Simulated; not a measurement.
All-electron atom: neutral einsteinium in [Xe] 4f14 5d10 5f11 6p6 7s2 7p2 (not the ground configuration).

All-electron calculation, scalar-relativistic Kohn-Sham, LDA (Slater exchange, Perdew-Zunger correlation), spin-polarised, spherical densities, finite nucleus; open shells are filled with parallel spins first (spin-orbit coupling, left out, can overturn this in heavy ions); Fermi nuclear charge, rms radius 5.85 fm (estimated from 0.836 A^(1/3) + 0.57 fm). Program: a radial shooting solver on a logarithmic mesh with Libxc functionals.

Energy parts (hartree):
part                       energy
total                 -33773.7582
kinetic                41024.9781
electron-nucleus      -86676.8304
Hartree                12401.4350
exchange-correlation    -523.3409

Orbitals (lengths in bohr, moments of r in powers of bohr; r(max) is where P^2 peaks):
| orbital | occ. | eigenvalue (hartree) | <r> | r(max) | <r^2> | <r^4> |
|---|---|---|---|---|---|---|
| 1s up | 1 | -5104.568 | 0.01221 | 0.007072 | 0.0002116 | 1.315e-07 |
| 1s down | 1 | -5104.568 | 0.01221 | 0.007072 | 0.0002116 | 1.315e-07 |
| 2s up | 1 | -982.8396 | 0.05118 | 0.04300 | 0.003129 | 0.00001732 |
| 2s down | 1 | -982.8384 | 0.05118 | 0.04300 | 0.003129 | 0.00001732 |
| 2p up | 3 | -794.2621 | 0.04874 | 0.03757 | 0.002918 | 0.00001708 |
| 2p down | 3 | -794.2609 | 0.04874 | 0.03757 | 0.002918 | 0.00001708 |
| 3s up | 1 | -254.2143 | 0.1323 | 0.1224 | 0.02007 | 0.0006091 |
| 3s down | 1 | -254.1990 | 0.1323 | 0.1224 | 0.02007 | 0.0006091 |
| 3p up | 3 | -202.7389 | 0.1382 | 0.1270 | 0.02220 | 0.0007711 |
| 3p down | 3 | -202.7228 | 0.1382 | 0.1270 | 0.02220 | 0.0007710 |
| 3d up | 5 | -162.9097 | 0.1262 | 0.1041 | 0.01861 | 0.0006017 |
| 3d down | 5 | -162.8965 | 0.1262 | 0.1041 | 0.01861 | 0.0006017 |
| 4s up | 1 | -67.77164 | 0.2843 | 0.2714 | 0.09120 | 0.01187 |
| 4s down | 1 | -67.76025 | 0.2843 | 0.2714 | 0.09121 | 0.01186 |
| 4p up | 3 | -51.00275 | 0.3095 | 0.2937 | 0.1087 | 0.01715 |
| 4p down | 3 | -50.99214 | 0.3095 | 0.2937 | 0.1087 | 0.01714 |
| 4d up | 5 | -35.84631 | 0.3199 | 0.2962 | 0.1176 | 0.02109 |
| 4d down | 5 | -35.83463 | 0.3199 | 0.2962 | 0.1176 | 0.02107 |
| 4f up | 7 | -20.40757 | 0.3101 | 0.2534 | 0.1118 | 0.02167 |
| 4f down | 7 | -20.39150 | 0.3101 | 0.2534 | 0.1117 | 0.02164 |
| 5s up | 1 | -15.92110 | 0.5779 | 0.5530 | 0.3733 | 0.1945 |
| 5s down | 1 | -15.87446 | 0.5774 | 0.5526 | 0.3727 | 0.1939 |
| 5p up | 3 | -10.54583 | 0.6550 | 0.6188 | 0.4816 | 0.3298 |
| 5p down | 3 | -10.48873 | 0.6544 | 0.6183 | 0.4807 | 0.3286 |
| 5d up | 5 | -5.38209 | 0.7574 | 0.6911 | 0.6512 | 0.6358 |
| 5d down | 5 | -5.31728 | 0.7568 | 0.6903 | 0.6503 | 0.6350 |
| 6p up | 3 | -1.33865 | 1.555 | 1.389 | 2.717 | 10.96 |
| 6p down | 3 | -1.29586 | 1.565 | 1.395 | 2.752 | 11.24 |
| 5f up | 7 | -0.68504 | 1.080 | 0.8436 | 1.404 | 3.933 |
| 5f down | 4 | -0.62189 | 1.089 | 0.8432 | 1.433 | 4.161 |
| 7s up | 1 | -0.31461 | 3.213 | 2.813 | 11.60 | 201.8 |
| 7s down | 1 | -0.28638 | 3.206 | 2.803 | 11.57 | 202.5 |
| 7p up | 2 | -0.11628 | 4.563 | 3.900 | 23.57 | 866.1 |
| 7p down | 0 | -0.08762 | 4.727 | 3.932 | 25.57 | 1069 |

The highest occupied level is 7p up at -3.164 eV. The spin density at the nucleus is -55.51 e/bohr^3 (1s -0.57, 2s -2.67, 3s -11.49, 4s 8.30, 5s -39.99, 7s -9.10). Spin moment in Bohr magnetons: 5. The density falls to 0.001 e/bohr^3 at r = 5.62 bohr. The electron density at the nucleus is 1.249e+07 e/bohr^3 (large components only).

Timing: the run behind this took 0.34 s of wall time on one thread (processor not recorded).
